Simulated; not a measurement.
Consider the cleavage of the Sn–Si bond: `C[O][Sn]([CH3])([F])[Si](C)(C)C` + CH₃SH → `C[O][Sn]([CH3])([F])[S]C` + trimethylsilane.

Program: an electronic-structure code. Geometries: PBE0-D4/def2-TZVP. ΔE: electronic, gas phase. CBS: MP2 limit from def2 TZ/QZ plus the TZ coupled-cluster correction, frozen cores. This one scheme is used for every species. Functionals use def2-TZVPP. HSE06 is defined as in plane-wave codes. Elements past krypton have def2 core potentials. For Sn outer-core shells are correlated without core-valence functions, which leaves a few kJ/mol of doubt a bond. One conformer a species, not always the lowest.

`C[O][Sn]([CH3])([F])[Si](C)(C)C`:

Z-matrix (Å, degrees):
```
C
O 1 1.401
H 1 1.098 2 112.5
H 1 1.101 2 112.7 3 -122.1
H 1 1.095 2 108.6 3 119.2
Sn 2 1.970 1 121.3 3 62.4
F 6 1.949 2 103.1 1 -67.8
C 6 2.124 2 102.0 1 -175.7
Si 6 2.585 2 112.2 1 41.7
H 8 1.090 6 110.0 2 161.5
H 8 1.090 6 107.6 2 42.1
H 8 1.090 6 110.6 2 -77.4
C 9 1.871 6 106.2 2 -69.7
C 9 1.874 6 108.1 2 171.3
C 9 1.874 6 109.0 2 50.6
H 13 1.092 9 110.8 6 -54.9
H 13 1.094 9 110.2 6 -174.8
H 13 1.092 9 111.4 6 65.2
H 14 1.092 9 111.7 6 -62.3
H 14 1.092 9 111.1 6 58.6
H 14 1.095 9 110.0 6 178.0
H 15 1.094 9 110.0 6 -177.7
H 15 1.092 9 111.3 6 -58.0
H 15 1.093 9 111.6 6 62.7
```

CH₃SH:

Z-matrix (Å, degrees):
```
C
S 1 1.806
H 1 1.089 2 111.5
H 1 1.089 2 111.5 3 -123.8
H 1 1.090 2 106.2 3 118.1
H 2 1.342 1 97.1 3 61.9
```

`C[O][Sn]([CH3])([F])[S]C`:

Z-matrix (Å, degrees):
```
C
O 1 1.410
H 1 1.094 2 108.2
H 1 1.098 2 112.6 3 119.4
H 1 1.096 2 111.6 3 -119.0
Sn 2 1.954 1 121.1 3 -164.0
F 6 1.924 2 106.9 1 -59.3
C 6 2.115 2 107.0 1 -175.3
S 6 2.380 2 107.8 1 51.6
H 8 1.089 6 109.6 2 -172.0
H 8 1.089 6 109.2 2 -51.3
H 8 1.090 6 108.1 2 68.1
C 9 1.822 6 98.2 2 52.1
H 13 1.089 9 111.6 6 -52.6
H 13 1.090 9 111.7 6 71.0
H 13 1.090 9 106.0 6 -170.8
```

`C[SiH](C)C`:

Z-matrix (Å, degrees):
```
C
Si 1 1.874
H 1 1.093 2 111.2
H 1 1.093 2 111.1 3 120.1
H 1 1.094 2 110.9 3 -119.9
C 2 1.874 1 110.3 3 -178.9
C 2 1.874 1 110.3 3 58.9
H 2 1.494 1 108.6 3 -60.0
H 6 1.093 2 111.1 1 179.0
H 6 1.094 2 110.9 1 -61.1
H 6 1.093 2 111.1 1 58.9
H 7 1.093 2 111.2 1 -58.8
H 7 1.094 2 110.9 1 61.1
H 7 1.093 2 111.1 1 -178.9
```

| level | ΔE (kJ/mol) | difference from CCSD(T)/CBS |
| --- | --- | --- |
| LDA (SPW92) | -19.2 | 11.6 |
| PBE-D4 | -20.2 | 10.6 |
| revPBE-D4 | -22.4 | 8.4 |
| PBE0-D4 | -23.1 | 7.7 |
| r2SCANh-D4 | -29.0 | 1.8 |
| r2SCAN0-D4 | -29.1 | 1.7 |
| HSE06-D4 | -23.3 | 7.5 |
| ωB97X-V | -28.9 | 1.9 |
| BLYP | -29.3 | 1.5 |
| BHLYP | -35.2 | -4.4 |
| CCSD(T)/def2-SVP | -29.1 | 1.7 |
| HF/def2-TZVPP | -44.7 | -13.9 |
| MP2/def2-TZVPP | -31.6 | -0.8 |
| HF/def2-QZVPP | -45.4 | -14.6 |
| SCS-MP2/def2-QZVPP | -34.7 | -3.9 |
| HF/CBS(def2) | -45.5 | -14.7 |
| CCSD(T)/CBS | -30.8 | 0 |

Largest T1 diagnostic among the species: 0.013.

In def2-TZVPP, CCSD(T) changes the Hartree–Fock value by +15.4 kJ/mol (the triples alone add +0.1 kJ/mol) and MP2 changes it by +13.1 kJ/mol. From PBE to PBE0 (25 % exact exchange), in def2-TZVPP and without D4, ΔE moves by −3.2 kJ/mol. The D4 term adds +5.0 kJ/mol with B3LYP and +3.7 kJ/mol with PBE0; it sums over pairs of atoms, weighted by their polarisabilities, and B3LYP, whose exchange is more repulsive, gets the larger term.

B3LYP here is the variant with VWN-RPA as its local correlation; programs differ in this.

CCSD(T)/CBS has its own doubt, a few kJ/mol and more with outer-core shells, so smaller differences from it don't rank the levels.

Wall-clock times of runs on species here (6 to 24 atoms): revPBE-D4/def2-TZVPP single point (4 runs), 0.3 to 4.1 s each on 3 to 6 threads, plus one NVIDIA H100 GPU for 2 of the runs; PBE-D4/def2-TZVPP single point (4 runs), 0.4 to 5.5 s each on 3 to 6 threads, plus one NVIDIA H100 GPU for 2 of the runs; r2SCANh-D4/def2-TZVPP single point (4 runs), 0.65 to 8.5 s each on 3 to 6 threads, plus one NVIDIA H100 GPU for 2 of the runs; wB97X-V/def2-TZVPP single point (4 runs), 0.9 to 13 s each on 3 to 6 threads, plus one NVIDIA H100 GPU for 2 of the runs; CCSD(T)/def2-TZVPP single point (4 runs), 1.4 s to 3.9 min each on 3 to 6 threads, plus one NVIDIA H100 GPU for 2 of the runs; PBE0-D4/def2-TZVP vibrational analysis (3 runs), 7.5 s to 4.2 min each on 3 to 4 threads, plus one NVIDIA H100 GPU for one of the runs. The processor was Intel Xeon 6975P-C (where recorded). Some hosts and some GPUs were shared, so the times are rough. The program was a development build.
